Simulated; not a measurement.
Total energies of `O[SiH](Cl)/C=C\[Si](O)(O)Cl`.

```xyz
15

O     0.472    1.243   -1.504
Si   -1.154    1.141   -1.295
Cl   -2.074    0.615   -3.053
C    -1.631   -0.132   -0.034
C    -0.812   -0.808    0.779
Si    1.032   -0.683    0.937
O     1.655    0.810    1.074
O     1.401   -1.536    2.267
Cl    1.892   -1.589   -0.730
H     0.920    0.471   -1.870
H    -1.598    2.501   -0.934
H    -2.700   -0.343    0.030
H    -1.257   -1.534    1.461
H     1.547    1.366    0.292
H     2.307   -1.521    2.581
```

Charge 0, multiplicity 1. The structure was optimised at the PBE0-D4/def2-TZVP level. It is one conformer, not always the lowest. Basis def2-TZVPP, the Gaussian-basis code of the program.

RPA on PBE orbitals: Hartree–Fock energy of these orbitals -1801.03394 Eh, correlation -2.61019 Eh (frozen core).

| functional | kind | energy without D4 (Eh) | D4 term (kJ/mol) |
| --- | --- | --- | --- |
| LDA (SPW92) | LDA | -1797.71995 | – |
| PBE | GGA | -1804.31085 | -55.7 |
| revPBE | GGA | -1804.92440 | -148.8 |
| BLYP | GGA | -1805.24075 | -118.7 |
| r2SCAN | meta-GGA | -1805.07244 | -14.5 |
| B97M-V | meta-GGA with VV10 | -1804.88716 | – |
| PBE0 | global hybrid, 25 % exact exchange | -1804.45117 | -48.2 |
| B3LYP | global hybrid, 20 % | -1805.39922 | -89.8 |
| r2SCANh | meta-GGA hybrid, 10 % | -1805.04916 | -15.6 |
| r2SCAN0 | meta-GGA hybrid, 25 % | -1805.01630 | -17.3 |
| HSE06 (plane-wave form) | screened hybrid | -1804.40859 | -45.4 |
| BHLYP | global hybrid, 50 % | -1805.17967 | -72.2 |
| CAM-B3LYP | range-separated hybrid | -1805.26300 | -49.8 |
| LC-ωPBE | long-range corrected hybrid | -1804.70973 | – |
| ωB97X-V | range-separated hybrid GGA with VV10 | -1805.00947 | – |
| ωB97M-V | range-separated hybrid meta-GGA with VV10 | -1805.16508 | – |
| B2PLYP | double hybrid | -1804.62677 | – |
| PBE-QIDH | double hybrid | -1804.08325 | – |

B3LYP takes the VWN-RPA correlation (the form of Gaussian; ORCA's B3LYP/G). HSE06 is the plane-wave form, built on full-range PBE exchange. The double hybrids freeze the cores in their second-order part.

LC-ωPBE has ω = 0.4 bohr⁻¹.

Wall times of runs on this molecule (15 atoms): B97M-V/def2-TZVPP single point, 9.5 s; PBE0-D4/def2-TZVPP single point, 9.5 s; wB97X-V/def2-TZVPP single point, 11 s; wB97M-V/def2-TZVPP single point, 13 s; PBE0-D4/def2-TZVP relaxation, 53 s; PBE0-D4/def2-TZVP vibrational analysis, 3.6 min. They ran on one NVIDIA H100 GPU, with 3 threads (processor not recorded). Some GPUs were shared with other jobs. The program was a development build.
